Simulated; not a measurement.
The numbers below are computed, except where a source is named.
Cn, 112 electrons, occupied as [Rn] 5f14 6d10 7s2 (a chosen configuration; the ground configuration is not known).

Code: a radial shooting solver on a logarithmic mesh with Libxc functionals. Model: scalar-relativistic Kohn-Sham, PBE, spin-polarised, spherical densities, finite nucleus; Fermi nuclear charge, rms radius 6.07 fm (estimated from 0.836 A^(1/3) + 0.57 fm).

Energy parts (eV):
part                       energy
total                 -1276460.92
kinetic                1689040.38
electron-nucleus      -3401902.01
Hartree                 454977.75
exchange-correlation    -18577.04

Orbitals (lengths in bohr, moments of r in powers of bohr; r(90%) holds 90 % of the orbital's charge):
| orbital | occ. | eigenvalue (eV) | r(90%) | <r> |
|---|---|---|---|---|
| 1s | 2 | -192146.8 | 0.0187 | 0.009809 |
| 2s | 2 | -39109.15 | 0.0652 | 0.04119 |
| 2p | 6 | -29387.67 | 0.0684 | 0.04156 |
| 3s | 2 | -10474.38 | 0.159 | 0.1076 |
| 3p | 6 | -7880.917 | 0.176 | 0.1173 |
| 3d | 10 | -6304.534 | 0.167 | 0.1083 |
| 4s | 2 | -2984.879 | 0.328 | 0.2295 |
| 4p | 6 | -2145.792 | 0.371 | 0.2577 |
| 4d | 10 | -1546.063 | 0.392 | 0.2662 |
| 4f | 14 | -989.2375 | 0.384 | 0.2527 |
| 5s | 2 | -768.8432 | 0.637 | 0.4531 |
| 5p | 6 | -489.9152 | 0.742 | 0.5246 |
| 5d | 10 | -271.8617 | 0.852 | 0.5921 |
| 6s | 2 | -135.6070 | 1.30 | 0.9272 |
| 5f | 14 | -72.5490 | 1.07 | 0.7094 |
| 6p | 6 | -61.1405 | 1.66 | 1.166 |
| 7s | 2 | -9.2657 | 3.63 | 2.460 |
| 6d | 10 | -8.0898 | 2.69 | 1.752 |

The highest occupied level is 6d at -8.090 eV. The electron density at the nucleus is 4.054e+07 e/bohr^3 (large components only). The density falls to 0.001 e/bohr^3 at r = 4.30 bohr. Summed over all electrons, <r^2> = 78.12 bohr^2, which gives a Langevin (diamagnetic) susceptibility term of -61.9 x 10^-6 cm^3/mol.

Run time: the run behind this took 0.49 s of wall time on one thread (processor not recorded).
